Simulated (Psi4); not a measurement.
C₄F₅, charge +1, triplet, at a GFN2-xTB geometry of the parent state (a state made from the parent by changing its charge; the spin is typed, not shown lowest); B3LYP/STO-3G run with Psi4 1.11.

Input for Psi4:
```
memory 2 GB

molecule mol {
1 3
F     2.753039    0.841414    0.273557
C     1.866212   -0.129700    0.446735
F     2.389978   -1.055218    1.239577
C     0.668284   -0.146229   -0.035936
C    -0.545932   -0.207170   -0.611925
F    -0.679209   -0.794334   -1.814821
C    -1.713294    0.296175   -0.062415
F    -2.896476    0.232771   -0.631576
F    -1.750845    0.899983    1.108957
}

set {
  basis sto-3g
  reference uks
}

energy('b3lyp')
print_variables()
```

What does Psi4 print? Leave out banner, timings and long lists.


```
   => Loading Basis Set <=

    Name: STO-3G
    Role: ORBITAL
    Keyword: BASIS

         ---------------------------------------------------------
                                   SCF
               by Justin Turney, Rob Parrish, Andy Simmonett
                          and Daniel G. A. Smith
                              UKS Reference
         ---------------------------------------------------------

  ==> Geometry <==

    Molecular point group: c1
    Full point group: C1

    Geometry (in Angstrom), charge = 1, multiplicity = 3:

       Center              X                  Y                   Z               Mass
    ------------   -----------------  -----------------  -----------------  -----------------
         F            2.754320288039     0.840543902409     0.272330264058    18.998403162730
         C            1.867493288039    -0.130570097591     0.445508264058    12.000000000000
         F            2.391259288039    -1.056088097591     1.238350264058    18.998403162730
         C            0.669565288039    -0.147099097591    -0.037162735942    12.000000000000
         C           -0.544650711961    -0.208040097591    -0.613151735942    12.000000000000
         F           -0.677927711961    -0.795204097591    -1.816047735942    18.998403162730
         C           -1.712012711961     0.295304902409    -0.063641735942    12.000000000000
         F           -2.895194711961     0.231900902409    -0.632802735942    18.998403162730
         F           -1.749563711961     0.899112902409     1.107730264058    18.998403162730

  Running in c1 symmetry.

  Rotational constants: A =      0.10013  B =      0.02647  C =      0.02352 [cm^-1]
  Rotational constants: A =   3001.68584  B =    793.50610  C =    705.16298 [MHz]
  Nuclear repulsion =  432.664824358249064

  Charge       = 1
  Multiplicity = 3
  Electrons    = 68
  Nalpha       = 35
  Nbeta        = 33

  ==> Algorithm <==

  SCF Algorithm Type is DF.
  DIIS enabled.
  MOM disabled.
  Fractional occupation disabled.
  Guess Type is SAD.
  Energy threshold   = 1.00e-06
  Density threshold  = 1.00e-06
  Integral threshold = 1.00e-12

  ==> Primary Basis <==

  Basis Set: STO-3G
    Blend: STO-3G
    Number of shells: 27
    Number of basis functions: 45
    Number of Cartesian functions: 45
    Spherical Harmonics?: true
    Max angular momentum: 1

  ==> DFT Potential <==

   => LibXC <=

    Version 7.1.2
    S. Lehtola, C. Steigemann, M. J. T. Oliveira, and M. A. L. Marques,  SoftwareX 7, 1–5 (2018) (10.1016/j.softx.2017.11.002)

   => Composite Functional: B3LYP <=

    B3LYP Hyb-GGA Exchange-Correlation Functional

    P. J. Stephens, F. J. Devlin, C. F. Chabalowski, and M. J. Frisch,  J. Phys. Chem. 98, 11623 (1994) (10.1021/j100096a001)

    Deriv               =              1
    GGA                 =           TRUE
    Meta                =          FALSE

    Exchange Hybrid     =           TRUE
    MP2 Hybrid          =          FALSE

   => Exchange Functionals <=

    0.0800   Slater exchange
    0.7200         Becke 88

   => Exact (HF) Exchange <=

    0.2000               HF

   => Correlation Functionals <=

    0.1900   Vosko, Wilk & Nusair (VWN5_RPA)
    0.8100   Lee, Yang & Parr

   => LibXC Density Thresholds  <==

    XC_HYB_GGA_XC_B3LYP:  1.00E-15

   => Molecular Quadrature <=

    Radial Scheme          =       TREUTLER
    Pruning Scheme         =           NONE
    Nuclear Scheme         =       TREUTLER

    Blocking Scheme        =         OCTREE
    BS radius alpha        =              1
    Pruning alpha          =              1
    Radial Points          =             75
    Spherical Points       =            302
    Total Points           =         188707
    Total Blocks           =           1458
    Max Points             =            256
    Max Functions          =             40
    Weights Tolerance      =       1.00E-15

   => Loading Basis Set <=

    Name: (STO-3G AUX)
    Role: JKFIT
[...]

  ==> Pre-Iterations <==

  SCF Guess: Superposition of Atomic Densities via on-the-fly atomic UHF (no occupation information).

   -------------------------
    Irrep   Nso     Nmo
   -------------------------
     A         45      45
   -------------------------
    Total      45      45
   -------------------------

  ==> Iterations <==

                           Total Energy        Delta E     RMS |[F,P]|

   @DF-UKS iter SAD:  -640.28000788791269   -6.40280e+02   0.00000e+00
   @DF-UKS iter   1:  -641.93451931334255   -1.65451e+00   9.53676e-03 ADIIS/DIIS
   @DF-UKS iter   2:  -641.85799673850966    7.65226e-02   1.30914e-02 ADIIS/DIIS
   @DF-UKS iter   3:  -642.05800640304028   -2.00010e-01   1.59008e-03 ADIIS/DIIS
   @DF-UKS iter   4:  -642.06046574697689   -2.45934e-03   8.68200e-04 ADIIS/DIIS
   @DF-UKS iter   5:  -642.06156565911670   -1.09991e-03   2.33885e-04 ADIIS/DIIS
   @DF-UKS iter   6:  -642.06164539412907   -7.97350e-05   6.47686e-05 DIIS
   @DF-UKS iter   7:  -642.06165707692344   -1.16828e-05   1.83853e-05 DIIS
   @DF-UKS iter   8:  -642.06165810463199   -1.02771e-06   7.47727e-06 DIIS
   @DF-UKS iter   9:  -642.06165826637198   -1.61740e-07   3.46607e-06 DIIS
   @DF-UKS iter  10:  -642.06165828818280   -2.18108e-08   6.87517e-07 DIIS
  Energy and wave function converged.

  ==> Post-Iterations <==

   Electrons on quadrature grid:
      Nalpha   =   34.9999786338 ; deviation = -2.137e-05
      Nbeta    =   32.9999807622 ; deviation = -1.924e-05
      Ntotal   =   67.9999593959 ; deviation = -4.060e-05

   @Spin Contamination Metric:   1.297234259E-02
   @S^2 Expected:                2.000000000E+00
   @S^2 Observed:                2.012972343E+00
   @S   Expected:                1.000000000E+00
   @S   Observed:                1.000000000E+00

    Orbital Energies [Eh]
    ---------------------

    Alpha Occupied:

[...]
    Alpha Virtual:

[...]
      45A      0.640419

    Beta Occupied:

[...]
    Beta Virtual:

[...]
    Final Occupation by Irrep:
              A
    DOCC [    33 ]
    SOCC [     2 ]
    NA   [    35 ]
    NB   [    33 ]

  @DF-UKS Final Energy:  -642.06165828818280

   => Energetics <=

    Nuclear Repulsion Energy =            432.6648243582490636
    One-Electron Energy =               -1736.5441295807606821
    Two-Electron Energy =                 721.1877464205965680
    DFT Exchange-Correlation Energy =     -59.3700994862677263
    Empirical Dispersion Energy =           0.0000000000000000
    VV10 Nonlocal Energy =                  0.0000000000000000
    Total Energy =                       -642.0616582881827981

  UHF NO Occupations:
  HONO-2 :   33  A 1.9960874
  HONO-1 :   34  A 1.0000000
  HONO-0 :   35  A 1.0000000
  LUNO+0 :   36  A 0.0039126
  LUNO+1 :   37  A 0.0014760
  LUNO+2 :   38  A 0.0006919
  LUNO+3 :   39  A 0.0001469

Computation Completed

Properties will be evaluated at   0.000000,   0.000000,   0.000000 [a0]

Properties computed using the SCF density matrix

 Multipole Moments:

 ------------------------------------------------------------------------------------
     Multipole            Electronic (a.u.)      Nuclear  (a.u.)        Total (a.u.)
 ------------------------------------------------------------------------------------

 L = 1.  Multiply by 2.5417464519 to convert [e a0] to [Debye]
 Dipole X            :          0.6078244            0.1670742            0.7748986
 Dipole Y            :          0.1020455           -0.1134530           -0.0114075
 Dipole Z            :          0.4288032           -0.1599555            0.2688478
 Magnitude           :                                                    0.8202909

 ------------------------------------------------------------------------------------

  Variable Map:
  ----------------------------------------------------------------------------
[...]
  Array Variable Map:
  ----------------------------------------------------------------------------
[...]
[...]
```
